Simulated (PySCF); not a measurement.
H$_{3}$HfO$_{3}$, charge +2, doublet, geometry from GFN2-xTB of the parent state (such geometries of metal compounds can be far from the true shape) (the multiplicity is a formal guess) (core potentials on Hf).

Here is a job for PySCF.
```python
from pyscf import gto, scf, dft

mol = gto.M(
    atom='''
Hf    0.02003494   -0.04142502    0.04666408
O     1.50219233   -0.12177492   -1.07532677
H     1.50657928    0.40421577   -1.88523804
O    -0.47977780   -0.81968077    1.65944460
H    -1.34165278   -0.58759156    2.02775851
O    -1.11915871    1.14542333   -0.81548044
H    -0.83348867    1.53423643   -1.65143302
''',
    basis='def2-svp',
    ecp={'Hf': 'def2-svp'},
    charge=2,
    spin=1,
    verbose=4,
)

mf = dft.UKS(mol)
mf.xc = 'lda,vwn'
mf.kernel()
```

**Question.** What does this run give for the nuclear repulsion energy, <S^2>, HOMO energy, total energy, Mulliken (on the basis functions themselves) charges in atom order, number of basis functions?

**Answer.** 
- nuclear repulsion energy: 142.3849 Eh
- <S^2>: 0.753
- HOMO energy: -20.44 eV
- total energy: -272.860219 Ha
- Mulliken (on the basis functions themselves) charges in atom order: Hf1 1.35, O2 -0.09, H3 0.33, O4 -0.08, H5 0.33, O6 -0.15, H7 0.31
- number of basis functions: 89

These values belong to the state on which the SCF converged, which isn't shown to be the lowest.
